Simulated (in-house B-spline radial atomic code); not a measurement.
# Ionising neutral seaborgium with different functionals

Computed with a B-spline radial code for spherical atoms: four-component Dirac-Coulomb Hamiltonian, Fermi nucleus of rms radius 5.96664 fm, spin-restricted, spherical fractional occupations for the functionals. The ionisation energy is the difference of two self-consistent energies, [Rn] 5f14 6d4 7s2 → [Rn] 5f14 6d3 7s2, without Breit or QED terms; ε is the level of the shell that loses the electron (mean over j). The electron is taken from both j subshells in proportion to 2j + 1, so the result is a j average, not the step between ground levels.

Hybrids are left out here: with spherical fractional occupations of an open shell their exact exchange keeps a self-interaction that integer-occupation calculations don't have.

```tsv
method	rung	ΔSCF (eV)	-ε(6d) (eV)
LDA VWN5	LDA	7.93	3.97
relativistic LDA	LDA	7.96	4.00
LDA PW92	LDA	7.93	3.97
LDA exchange-only	LDA	6.75	2.90
PBE	GGA	7.68	3.76
PBEsol	GGA	7.73	3.79
BLYP	GGA	7.55	3.63
RPBE	GGA	7.61	3.70
PW91	GGA	7.74	3.81
BP86	GGA	7.82	3.89
AM05	GGA	7.69	3.74
OLYP	GGA	7.51	3.57
```

(1) How do they compare with the NIST value?

## Answers

(1) NIST lists 7.8 eV ± 0.5 (semi-empirical, ground level to ground level). Errors run from -1.05 to +0.16 eV; BP86 is closest (+0.02 eV), though others lie within the uncertainty of it, and part of that can be cancellation, since the calculations leave out Breit-QED terms, spin polarisation, the choice among j levels, multiplet and fine-structure energies.

Cost: 12 timed runs behind this took 3.6 to 4.4 s of wall time each (median 3.9 s), on one thread (processor not recorded).
